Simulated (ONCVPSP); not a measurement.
Np, ONCV: configuration errors across variants

```json
{
  "Element": "neptunium",
  "Generator": "ONCVPSP 4.0.1",
  "Type": "optimised norm-conserving Vanderbilt (ONCV)",
  "Functional": "PBE",
  "Relativity": "scalar-relativistic",
  "Frozen core": "[Xe] 4f14 5d10 6s2",
  "Valence charge": "13",
  "Reference configuration": "5f4 6p6 6d1 7s1 7p1",
  "Partial waves": "7s: rc 2.95 bohr, ncon 4, nbas 8, qcut 1.8 1/bohr, 2 projectors, debl 1.8 Ha; 6p+7p: rc 3.45 bohr, ncon 4, nbas 7, qcut 4.3 1/bohr, 2 projectors; 6d: rc 4.00 bohr, ncon 5, nbas 10, qcut 4.4 1/bohr, 2 projectors, debl 0.9 Ha; 5f: rc 1.70 bohr, ncon 3, nbas 8, qcut 11.9 1/bohr, 2 projectors, debl 2.7 Ha",
  "Local potential": "polynomial inside 1.50 bohr (lpopt 5, dvloc0 3 Ha)",
  "Core correction": "Teter function, fcfact 5, rcfact 1"
}
```

All-electron excitation energies from the reference (eV): (1) 5f4 6p6 6d1 7s2 7p0 -3.277; (2) 5f4 6p6 6d1 7s1 7p0 3.540; (3) 5f4 6p6 6d1 7s0 7p0 15.794; (4) 5f4 6p6 6d0 7s0 7p0 34.142.

4 further variants failed, have other tests or too few solved ones, and are left out.

A true bound ghost makes a file unfit for plane-wave use even where its test errors are small: the radial tests pick states by their node count and pass the ghost by.

Errors AE − PS in meV (a dash: test not solved or not reliable):

```
     change   (1)   (2)   (3)  (4)  bound ghosts  GHOST(+) flags above zero
       base  -2.1  -1.8  -4.5  +26             s                       none
s: qcut 1.1  -1.1  -1.8  -3.2  +24             s                          s
s: qcut 1.3  -1.3  -1.8  -3.4  +24             s                          s
s: qcut 1.5  -1.6  -1.8  -3.9  +25             s                          s
s: qcut 1.7  -2.0  -1.8  -4.3  +25             s                          s
```

Problem. Give the same row for: s: qcut 1.9.

Solution. -2.2, -1.8, -4.7, +26; bound ghosts: s; GHOST(+) flags above zero: s.

Run times: 6 timed runs behind this needed 12 to 14 s of wall time each (median 13 s), on one thread (processor not recorded).
